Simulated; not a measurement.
Basis sets compared for LaCp2(fmdMe) (C13H17LaN2). Charge 0, multiplicity 1. Geometry r2SCAN-D4/def2-SVP. The program on 2 threads of AMD EPYC 7R13 on a shared host and a share (18 GiB) of an NVIDIA H100 80GB HBM3; times are rough, and most runs start from earlier orbitals.

Cartesian coordinates in Å:
```
La -0.245 -0.197 0.335
C 0.092 2.135 1.945
C 0.750 1.104 2.666
C -0.237 0.200 3.144
C -1.508 0.676 2.722
C -1.304 1.871 1.980
H 0.572 2.987 1.460
H 1.826 1.035 2.844
H -0.058 -0.681 3.764
H -2.473 0.220 2.957
H -2.085 2.496 1.542
C -0.468 -2.569 -1.236
C -1.773 -2.013 -1.242
C -2.307 -2.128 0.071
C -1.331 -2.761 0.887
C -0.194 -3.031 0.080
H 0.203 -2.641 -2.095
H -2.286 -1.594 -2.111
H -3.308 -1.825 0.389
H -1.449 -3.021 1.942
H 0.718 -3.538 0.404
N 0.016 1.273 -1.695
C -0.588 2.131 -2.681
C 1.320 1.039 -1.756
N 1.920 0.251 -0.874
C 3.340 0.034 -0.980
H -1.358 1.597 -3.268
H 0.156 2.531 -3.398
H -1.091 2.996 -2.210
H 1.925 1.515 -2.566
H 3.873 0.388 -0.079
H 3.777 0.561 -1.851
H 3.578 -1.039 -1.090
```

In the def2 sets La takes a core potential; there is no spin–orbit coupling. Single mean-field runs in def2-TZVP are fitted with def2-universal-jkfit.

```json
{"level": "PBE-D4/def2-SVP", "functions": "327", "energy (Eh)": "-645.6393", "HOMO (eV)": "-4.68", "LUMO (eV)": "-1.79", "wall time": "3.4 s"}
{"level": "PBE0-D4/def2-SVP", "functions": "327", "energy (Eh)": "-645.6881", "HOMO (eV)": "-5.80", "LUMO (eV)": "-1.00", "wall time": "2.7 s"}
```

Task: Estimate the rows for PBE-D4/def2-TZVP, PBE0-D4/def2-TZVP.

Result: 
| level | functions | energy (Eh) | HOMO (eV) | LUMO (eV) | wall time |
| --- | --- | --- | --- | --- | --- |
| PBE-D4/def2-TZVP | 607 | -646.2952 | -4.75 | -1.86 | 4.3 s |
| PBE0-D4/def2-TZVP | 607 | -646.3357 | -5.83 | -1.05 | 3.4 s |
